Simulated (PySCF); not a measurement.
Cf⁵⁸⁺ (californium, charge +58) across methods

[Kr] 4d4, high-spin 5D determinant. Calculation: PySCF 2.14, in an uncontracted even-tempered set (17 s from 8.9 bohr⁻², ratio 2.5; 11 p from 12 bohr⁻², ratio 2.5; 8 d from 12 bohr⁻², ratio 2.5; 4 f from 49 bohr⁻², ratio 2.7; 3 g from 73 bohr⁻², ratio 2.7); the non-relativistic Hamiltonian (point nucleus).

```
method   E (hartree)  mean ε 4p α (eV)  mean ε 4p β (eV)  mean ε 4d α (eV)  Σ⟨r²⟩ (bohr²)   ⟨S²⟩
   UHF  -27184.64899           -3935.7           -3898.3           -3685.6          1.662  6.000
   PBE     -27185.81           -3877.5           -3862.6           -3645.1          1.660  6.000
  PW91     -27187.55           -3877.8           -3863.1           -3645.4          1.660  6.000
   LDA     -27174.25           -3876.3           -3862.6           -3644.4          1.661  6.000
M06-2X     -27188.14           -3905.2           -3882.7           -3666.9          1.660  6.000
r2SCAN     -27186.50           -3885.0           -3865.4           -3647.7          1.662  6.000
  PBE0     -27186.12           -3892.6           -3872.2           -3655.7          1.661  6.000
```

A non-relativistic calculation at this Z misses sizeable relativistic shifts. Spin-orbit coupling is strong in this species (close to jj coupling), so the high-spin LS determinant is a model state, not a physical level.
